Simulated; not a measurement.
# Which method gave which barrier?

Saddle point of CH$_{8}$AlNO, singlet (CH₅AlO ([CH3][AlH][OH]) + NH₃ → CH₆AlNO ([CH3][Al]([NH2])[OH]) + H₂; bonds formed: H2–H5; dative contacts that become bonds: Al1–N6; bonds broken: Al1–H2, H5–N6), PBE0-D4/def2-TZVP structure:

```
12
angstrom
Al -0.2505 -0.2172 0.2245
H 1.1583 -1.3387 0.5215
C -0.4651 0.0065 -1.6968
O -1.4888 -0.6128 1.3289
H 1.4095 -0.4237 0.8965
N 1.0044 0.8785 1.1187
H 0.4944 0.1828 -2.1928
H -1.1147 0.8577 -1.9264
H -0.9121 -0.8755 -2.1653
H -2.2390 -1.1652 1.1235
H 1.5329 1.6134 0.6702
H 0.8706 1.0944 2.0976
```

Program: an electronic-structure code. Basis: def2-TZVPP, with def2-QZVPP for the basis limit. Cores are frozen in the correlated methods. B3LYP uses VWN-RPA correlation. Extrapolation: Hartree–Fock as exp(−7.88 √X), correlation as X^−2.97. Four methods, as single points on the PBE0-D4 structures, gave these electronic barriers from the start structure: 0.929, 1.242, 1.369, 1.776 eV.

Task: The methods were, in alphabetical order, B3LYP-D4, CCSD(T), HF, SPW92. Which gave which? (Judge from chemistry; the calculation decides.)

Result: The calculation gives: SPW92 0.929; B3LYP-D4 1.242; CCSD(T) 1.369; HF 1.776 eV. For comparison, CCSD(T) at an estimated basis limit (MP2 extrapolated from triple and quadruple zeta, plus CCSD(T) − MP2 in triple zeta) gives 1.343 eV.

The T1 diagnostic stays at or below 0.012.

The step is the kind of exchange with an N–H group that builds nitride films in atomic layer and chemical vapour deposition.

Labels in which every atom is bracketed show which atoms are joined, not bond orders.

For scale, one of the runs: CCSD(T)/def2-TZVPP, 247 basis functions, launched by `dft run in.yaml --threads 4 --pin off --events-out ev --progress --plain --max-ram 9574MiB`. The run took 34 s on 4 CPU threads of an AMD EPYC 9R45 (shared host), with 5.1 GiB of host memory at its peak.
